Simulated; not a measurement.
U69+, 23 electrons, occupied as [Ar] 3d5. Calculated with a radial shooting solver on a logarithmic mesh with Libxc functionals: non-relativistic Kohn-Sham, LB94 model potential, spin-polarised, spherical densities, point nucleus; open shells are filled with parallel spins first (spin-orbit coupling, left out, can overturn this in heavy ions); relativity is left out, which matters for an element this heavy.

Normalised radial functions P(r) = r R(r), r in bohr:

```
   r/bohr * 3s up (the largest magnitude, 2.87, reaches the edge; | marks zero)
0.0006788                             | *
0.0008425                             | *
 0.001054                             |  *
 0.001308                             |  *
 0.001624                             |   *
 0.002015                             |    *
 0.002521                             |     *
 0.003129                             |      *
 0.003883                             |      *
 0.004819                             |       *
 0.006029                             |        *
 0.007483                             |         *
 0.009287                             |         *
  0.01153                             |        *
  0.01442                             |      *
   0.0179                             |  *
  0.02221                            *|
  0.02757                      *      |
  0.03449                 *           |
   0.0428             *               |
  0.05312              *              |
  0.06593                   *         |
  0.08183                             *
   0.1024                             |            *
   0.1271                             |                       *
   0.1577                             |                          *
   0.1957                             |                      *
   0.2448                             |             *
   0.3039                             |     *
   0.3771                             | *
   0.4681                             *
```

3s up: eigenvalue -8886.9 eV, 2 radial nodes at r = 0.0211, 0.0816 bohr, <r> = 0.164 bohr, 90 % of the charge inside 0.236 bohr.

Timing: the run behind this took 0.1 s of wall time on one thread (processor not recorded).
